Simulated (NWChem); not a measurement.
# AlH4OF; SMILES of its parts O.[AlH2][F]

```xyz
7

Al     0.6919    -0.2164     0.0369
H      1.4507    -0.3227     1.4251
H      1.4313     0.0449    -1.3524
F     -0.7703    -1.0812    -0.0669
O     -0.4366     1.4502     0.1347
H     -1.3158     1.0369     0.0806
H     -0.3616     2.0484    -0.6210
```
Atoms are numbered in this order, from 1.

The geometry was optimised at PBE0/def2-SVP. B3LYP is NWChem's, with the RPA form of VWN correlation.

 Unshifted, non-relativistic core excitations; the lowest 4 roots alone, so stronger bands may lie above.

### Question
List the first F K-edge excitations from B3LYP/def2-TZVP, restricted-window TDA (NWChem).

### Answer
| state | energy (eV) | dipole oscillator strength | leading excitation (squared amplitude) |
|---|---|---|---|
| S1 | 668.0 | 0.0034 | 1s of atom 4 or its equivalents → LUMO (0.99) |
| S2 | 668.9 | 0.0026 | 1s of atom 4 or its equivalents → LUMO+1 (0.99) |
| S3 | 670.2 | 0.0004 | 1s of atom 4 or its equivalents → LUMO+2 (0.97) |
| S4 | 670.3 | 0.0018 | 1s of atom 4 or its equivalents → LUMO+3 (0.97) |
